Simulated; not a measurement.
A single point on `B/C=[C](/[GaH2])[GeH3]`.

```yaml
crystal:
  periodic: [false, false, false]
  atoms:
    - {symbol: B, position_ang: [-2.001408, 0.827163, 0.598640]}
    - {symbol: C, position_ang: [-1.159670, -0.417541, 0.247496]}
    - {symbol: C, position_ang: [0.159276, -0.386331, -0.060842]}
    - {symbol: Ga, position_ang: [0.955926, -2.076534, -0.710692]}
    - {symbol: Ge, position_ang: [1.240612, 1.249007, 0.042371]}
    - {symbol: H, position_ang: [-3.196303, 0.775210, 0.635671]}
    - {symbol: H, position_ang: [-1.460946, 1.873559, 0.815462]}
    - {symbol: H, position_ang: [-1.668534, -1.384345, 0.177312]}
    - {symbol: H, position_ang: [2.343853, -2.101336, -1.440898]}
    - {symbol: H, position_ang: [0.094817, -3.371849, -0.485367]}
    - {symbol: H, position_ang: [1.133139, 1.921566, 1.419803]}
    - {symbol: H, position_ang: [2.707276, 0.835736, -0.185033]}
    - {symbol: H, position_ang: [0.851972, 2.255685, -1.053924]}
basis:
  gaussian: {orbitals: def2-TZVPP}
correlation: {method: mp2}
```

```sh
$ dft run in.yaml --threads 4 --pin off --events-out ev --progress --plain --max-ram 10444MiB
```

Output, abridged:

```
Functional definition: HF
1818 factors; integrals over basis functions are off by at most 1.1e-3 eV
mean field evaluation 1: about -111662.5034 eV, gradient 3.3e1 eV
mean field evaluation 2: about -111662.6837 eV, gradient 3.3e1 eV
mean field evaluation 4: about -111666.1698 eV, gradient 4.8e0 eV
mean field evaluation 8: about -111666.2426 eV, gradient 2.9e-1 eV
mean field -111666.24319775 eV, -4103.6587474192 hartree, gradient 4.4e-6 eV, S^2 0.000000; 0 other end points of the search recorded, 0 dependent functions left out; unrestricted orbitals would lower it
mean field evaluation 16: about -111666.1692 eV, gradient 4.2e0 eV
21 core orbitals not correlated: weight in the atoms' cores, before any rotation towards them, 1.000 or more for the frozen orbitals, at most 0.000 for the correlated occupied ones
reference -111666.24319775 eV, -4103.6587474192 hartree; 23, 23 occupied and 257, 257 virtual orbitals, 1818 factors
second order -24.90911691 eV of doubles, -0.00000000 eV of singles
Total energy: -111691.15231466 eV, -4104.5741405817 hartree
```

It took 5.5 s on 4 threads of an Intel Xeon 6975P-C on a shared host, with 1 GiB of host memory at the peak.
